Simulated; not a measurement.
Isolated molecules relaxed with PBE0-D4/def2-TZVP; ΔE leaves out vibrations. CCSD(T)/CBS is the MP2 limit (def2-TZVPP, def2-QZVPP) plus CCSD(T) − MP2 in def2-TZVPP, frozen cores. This one scheme is used for every species. Scalar relativity is left out up to krypton. One conformer a species, not always the lowest.

`C=[CH][Zn][SiH3]` + `BF` → `[BH2][Zn][SiH3]` + `C=CF`  (formal exchange of groups at a Zn–C bond)

```
           species  CCSD(T)/CBS(def2) energy (Eh)
`C=[CH][Zn][SiH3]`                    -2147.13025
              `BF`                     -125.82039
 `[BH2][Zn][SiH3]`                    -2095.19770
            `C=CF`                     -177.66469
```

**Question.** Work out ΔE.

**Answer.** ΔE = (-2095.19770) + (-177.66469) − (-2147.13025) − (-125.82039) = 0.08825 Eh = +55.4 kcal/mol.

Largest T1 diagnostic among the species: 0.014.

From BLYP to BHLYP (50 % exact exchange), in def2-TZVPP and without D4, ΔE moves by +1.8 kcal/mol. In def2-TZVPP, CCSD(T) changes the Hartree–Fock value by +1.7 kcal/mol (the triples alone add +0.5 kcal/mol) and MP2 changes it by +5.3 kcal/mol. Leaving LDA and LC-ωPBE aside and taking each functional with its dispersion term where it has one, the values, not all of them listed here, spread over 4.4 kcal/mol, from PBE-D4 to B2PLYP.

Wall-clock times of runs on species here (4 to 10 atoms): PBE-D4/def2-TZVPP single point (4 runs), 0.4 to 3 s each; PBE0-D4/def2-TZVP vibrational analysis (4 runs), 2.1 s to 1.9 min each. They ran on 2 to 4 threads of AMD EPYC 7R43 or Arm Neoverse V1 (where recorded). Some hosts were shared with other jobs. The program was a development build.
